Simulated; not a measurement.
Values are calculated unless marked as measured or tabulated.
Au2+, 77 electrons, occupied as [Xe] 4f14 5d9. Level of theory: scalar-relativistic Kohn-Sham, BP86, spin-polarised, spherical densities, point nucleus; open shells are filled with parallel spins first (spin-orbit coupling, left out, can overturn this in heavy ions) (a radial shooting solver on a logarithmic mesh with Libxc functionals).

Unscreened Slater integrals over Kohn-Sham orbitals (hartree). They are taken over the spin-up orbitals.

integral      value
F0(5d,5d)   0.60611
F2(5d,5d)   0.31334
F4(5d,5d)   0.20706
F0(5d,5p)   0.69418
F2(5d,5p)   0.34111
G1(5d,5p)   0.40888
G3(5d,5p)   0.25278
F0(5d,4f)   0.78813
F2(5d,4f)   0.18055
F4(5d,4f)  0.083414
G1(5d,4f)  0.057400
G3(5d,4f)  0.054521
G5(5d,4f)  0.043751
F0(5p,5p)   0.84167
F2(5p,5p)   0.45344
F0(5p,4f)    1.0384
F2(5p,4f)   0.32137
G2(5p,4f)   0.12104
G4(5p,4f)   0.10272
F0(4f,4f)    1.8344
F2(4f,4f)   0.91138
F4(4f,4f)   0.58043
F6(4f,4f)   0.42014

Derived for the open shells (J is the average intra-shell exchange parameter used in DFT+U). 5d: Racah B = F2/49 - 5 F4/441 = 0.004047 hartree, C = 35 F4/441 = 0.01643 hartree, C/B = 4.06, F4/F2 = 0.661, J = (F2 + F4)/14 = 0.03717 hartree.

Run time: the calculation behind this needed 0.4 s (wall time) on one thread of Arm Neoverse N1. The host was shared with other jobs.
